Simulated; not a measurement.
Results of a calculation; reference values are marked as such.
Q: These are the eigenvalues of the occupied orbitals of an atom or ion with whole-number occupations (Ry). Level of theory: scalar-relativistic Kohn-Sham, r2SCAN, spin-polarised, spherical densities, finite nucleus; meta-GGA in the generalised Kohn-Sham scheme; Fermi nuclear charge, rms radius of each element as measured or else 0.836 A^(1/3) + 0.57 fm (a radial shooting solver on a logarithmic mesh with Libxc functionals).

1s down: -9563.277
1s up: -9563.277
2s up: -1895.199
2s down: -1895.197
2p up: -1567.435
2p down: -1567.432
3s up: -552.6469
3s down: -552.5100
3p up: -462.1350
3p down: -461.9876
3d up: -388.6990
3d down: -388.5865
4s up: -207.5533
4s down: -207.3644
4p up: -177.3634
4p down: -177.1918
4d up: -148.8677
4d down: -148.6941
4f up: -119.9376
4f down: -119.7313

Which element is it, and in what charge state? The configuration may be excited. Open shells, if any, are filled with parallel spins first.

A: Z = 96, curium, charge +37: Cm37+ in [Kr] 4d10 4f13. The list shows which subshells hold electrons but not how many an open one holds; the 1s level, -4781.6 hartree, gives Z - s = 97.8 by -(Z - s)^2/2, which with screening and relativity narrows Z to a few neighbours, and the depths of the outer levels then fix element, charge and occupations together.

The calculation behind this took 0.21 s on one thread (processor not recorded).
